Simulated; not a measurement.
Reactions of C$_{2}$H$_{10}$O$_{4}$Si$_{2}$, SMILES `C[SiH](O)O[Si](C)(O)O`.

Isolated molecules relaxed with PBE0-D4/def2-TZVP; ΔE leaves out vibrations. CCSD(T)/CBS adds triple-zeta CCSD(T) − MP2 to the extrapolated MP2 energy (def2 sets, frozen cores). This one scheme is used for every species. Triplets are unrestricted, without spin–orbit coupling. For Br, Ge outer-core shells are correlated without core-valence functions, which leaves a few kJ/mol of doubt a bond. Scalar relativity is left out up to krypton. Each species was taken in one conformer, which may not be the lowest.

Problem. Order these by ΔE at CCSD(T)/CBS, lowest first. (Best estimate.)
A. `C[SiH](O)O[Si](C)(O)O` + `[OH][GeH2][OH]` → `C[SiH](O)[O][GeH2][OH]` + `C[Si](O)(O)O`
B. `C[SiH](O)O[Si](C)(O)O` → `[CH2]` (triplet) + `C[SiH](O)O[SiH](O)O`
C. `C[SiH](O)O[Si](C)(O)O` + HBr → `C[Si](O)(O)Br` + `C[SiH](O)O`
D. `C[SiH](O)O[Si](C)(O)O` → `CO[SiH](C)O` + `O[Si]O`
E. `C[SiH](O)O[Si](C)(O)O` + `BS` → `BSC` + `C[SiH](O)O[SiH](O)O`

Solution. A (-0.07 eV), C (+0.25 eV), E (+0.51 eV), D (+3.93 eV), B (+4.97 eV).

Largest T1 diagnostic: 0.015, for `BS`.

Wall times of runs on species here: PBE0-D4/def2-TZVP vibrational analysis (9 runs), 1.9 s to 1.9 min each. They ran on 2 to 4 threads of AMD EPYC 7R13 (where recorded), plus one NVIDIA H100 GPU for one of the runs. Some shared hosts and GPUs; development build.
